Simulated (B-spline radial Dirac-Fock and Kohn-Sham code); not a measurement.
# Ionisation of each subshell: Bh⁷⁸⁺

System: bohrium as Bh⁷⁸⁺ in the configuration [Ar] 3d10 4s1 (predicted ground configuration); nuclear rms radius 5.9733 fm (A = 270).

These are calculated numbers from a radial atomic solver; the model is relaxed Dirac-Fock hole states (ΔSCF) with Breit and QED corrections and a finite nucleus. The model has no electron correlation. Energies are counted from the vacuum level. Subshells whose hole state is unreliable or did not converge are left out.

All terms are in eV, carry their sign (relaxation lowers the binding energy) and add up to the binding energy; ⟨r⟩ is the mean radius of the orbital in the initial state.

| subshell | −ε (Koopmans) | relaxation | Gaunt | retardation | self-energy | vacuum polarisation | binding energy | ⟨r⟩ (bohr) |
| --- | --- | --- | --- | --- | --- | --- | --- | --- |
| K (1s) | 176047.7 | -71.09 | -909.53 | 87.23 | -656.47 | 210.38 | 174708.2 | 0.011 |
| L1 (2s) | 39713.7 | -25.94 | -124.02 | 10.42 | -121.68 | 38.87 | 39491.4 | 0.044 |
| L2 (2p1/2) | 38715.8 | -29.84 | -203.95 | 15.72 | -22.76 | 8.23 | 38483.2 | 0.035 |
| L3 (2p3/2) | 30268.6 | -21.22 | -116.72 | 30.36 | -11.66 | -0.92 | 30148.5 | 0.047 |
| M2 (3p1/2) | 13987.0 | -5.06 | -46.80 | 3.13 | -6.64 | 2.36 | 13934.0 | 0.105 |
| M3 (3p3/2) | 11857.9 | -3.20 | -26.73 | 7.23 | -3.83 | -0.26 | 11831.1 | 0.126 |
| M4 (3d3/2) | 11210.3 | -4.84 | -21.27 | 2.35 | 1.09 | -0.30 | 11187.4 | 0.107 |
| M5 (3d5/2) | 10820.4 | -4.08 | -15.67 | 2.58 | 0.20 | -0.27 | 10803.1 | 0.113 |
| N1 (4s) | 7161.6 | -0.36 | -10.89 | 1.28 | -10.45 | 3.44 | 7144.6 | 0.225 |

For the deepest level, K (1s), the Breit terms make up -0.471 % of the binding energy, QED -0.255 % and orbital relaxation -0.041 %.

Going to the tabulated ground configuration of the next ion removes an electron from N1 (4s), computed at 7144.6 eV. NIST lists 7140 ± 120 eV as the ionisation energy of this species (theoretical), -4.58 eV from the computed value, within the stated uncertainty.
